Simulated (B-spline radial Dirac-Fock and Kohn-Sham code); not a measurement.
## Elastic scattering of 77.4 eV electrons by neutral tennessine

Model: relativistic (Dirac) partial waves in the static field of the Dirac-Fock atom with Furness-McCarthy exchange, without polarisation or absorption potentials. Program: an atomic code on a B-spline grid. Below a few hundred eV the neglected polarisation potential matters, most of all at small angles.

```
θ (°)  dσ/dΩ (a₀²/sr)  Sherman function
    0            66.6             0.000
   10            50.6            -0.005
   20            26.9             0.018
   30            10.0             0.105
   40            2.34             0.401
   50            2.88             0.189
   60            3.56             0.059
   70            1.45            -0.041
   80           0.260            -0.997
   90            1.33            -0.239
  100            1.88            -0.136
  110           0.822            -0.220
  120           0.172            -0.804
  130           0.636            -0.120
  140           0.624             0.017
  150           0.149             0.310
  160            1.55             0.005
  170            5.01            -0.005
  180            6.97             0.000
```

The total elastic cross section is 42.7 a₀², the first transport cross section 15.9 a₀² and the second, weighted with (3/2) sin²θ, 21.0 a₀². The mean deflection is ⟨1 − cos θ⟩ = 0.372, and 15 % of the collisions scatter beyond 90°.

On this grid of angles the cross section has minima near 40°, 80°, 120°, 150°, from interference among the few low partial waves with large phase shifts.

Phase shifts modulo π (rad) for κ = −1 to −5: -0.856, -0.762, -0.656, -1.289, -1.082.

Values without a named source are computed, but for edge energies of neutral atoms, which are taken from tables.
